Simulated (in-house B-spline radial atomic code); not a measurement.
Spin-orbit splittings of orbital energies (j = l + 1/2 less j = l - 1/2) and ratios of mean radii (lower j over upper j) along the 34-electron series, configuration [Ar] 3d10 4s2 4p4. Computed with an all-electron radial atomic-structure program (B-spline basis): Dirac-Hartree-Fock, average of the configuration, finite nuclei.

```json
{"ion": "Pa57+", "Z": "91", "splitting of 4p (eV)": "294.34", "radius ratio of 4p": "0.92363", "splitting of 3d (eV)": "179.65", "radius ratio of 3d": "0.96404", "splitting of 3p (eV)": "877.83", "radius ratio of 3p": "0.89209"}
{"ion": "U58+", "Z": "92", "splitting of 4p (eV)": "312.47", "radius ratio of 4p": "0.92156", "splitting of 3d (eV)": "189.17", "radius ratio of 3d": "0.9632", "splitting of 3p (eV)": "929.28", "radius ratio of 3p": "0.88922"}
{"ion": "Np59+", "Z": "93", "splitting of 4p (eV)": "331.57", "radius ratio of 4p": "0.91943", "splitting of 3d (eV)": "199.08", "radius ratio of 3d": "0.96236", "splitting of 3p (eV)": "983.43", "radius ratio of 3p": "0.88627"}
{"ion": "Pu60+", "Z": "94", "splitting of 4p (eV)": "351.64", "radius ratio of 4p": "0.91726", "splitting of 3d (eV)": "209.37", "radius ratio of 3d": "0.9615", "splitting of 3p (eV)": "1040.28", "radius ratio of 3p": "0.88327"}
{"ion": "Am61+", "Z": "95", "splitting of 4p (eV)": "372.79", "radius ratio of 4p": "0.91504", "splitting of 3d (eV)": "220.07", "radius ratio of 3d": "0.96063", "splitting of 3p (eV)": "1100.08", "radius ratio of 3p": "0.88019"}
{"ion": "Cm62+", "Z": "96", "splitting of 4p (eV)": "?", "radius ratio of 4p": "?", "splitting of 3d (eV)": "?", "radius ratio of 3d": "?", "splitting of 3p (eV)": "?", "radius ratio of 3p": "?"}
{"ion": "Bk63+", "Z": "97", "splitting of 4p (eV)": "?", "radius ratio of 4p": "?", "splitting of 3d (eV)": "?", "radius ratio of 3d": "?", "splitting of 3p (eV)": "?", "radius ratio of 3p": "?"}
{"ion": "Cf64+", "Z": "98", "splitting of 4p (eV)": "443.08", "radius ratio of 4p": "0.90803", "splitting of 3d (eV)": "254.69", "radius ratio of 3d": "0.95795", "splitting of 3p (eV)": "1298.5", "radius ratio of 3p": "0.87052"}
{"ion": "Es65+", "Z": "99", "splitting of 4p (eV)": "468.99", "radius ratio of 4p": "0.90558", "splitting of 3d (eV)": "267.11", "radius ratio of 3d": "0.95703", "splitting of 3p (eV)": "1371.51", "radius ratio of 3p": "0.86714"}
```

**Question.** Fill in the row of Cm62+.

**Answer.** splitting of 4p (eV): 395.05; radius ratio of 4p: 0.91276; splitting of 3d (eV): 231.18; radius ratio of 3d: 0.95974; splitting of 3p (eV): 1162.97; radius ratio of 3p: 0.87704.

**Question.** Fill in the row of Bk63+.

**Answer.** splitting of 4p (eV): 418.46; radius ratio of 4p: 0.91042; splitting of 3d (eV): 242.72; radius ratio of 3d: 0.95885; splitting of 3p (eV): 1229.06; radius ratio of 3p: 0.87381.

**Question.** With what power of Z does the column «splitting of 3p (eV)» change over this range?

**Answer.** A fit of the logarithm of its size against log Z from Z = 91 to 99 has slope 5.30. An unscreened hydrogenic electron would give 4 at low Z; screening and relativity both raise the apparent power.

Timing: 9 timed runs behind this took 0.43 to 0.71 s of wall time each (median 0.64 s), on one thread (processor not recorded).
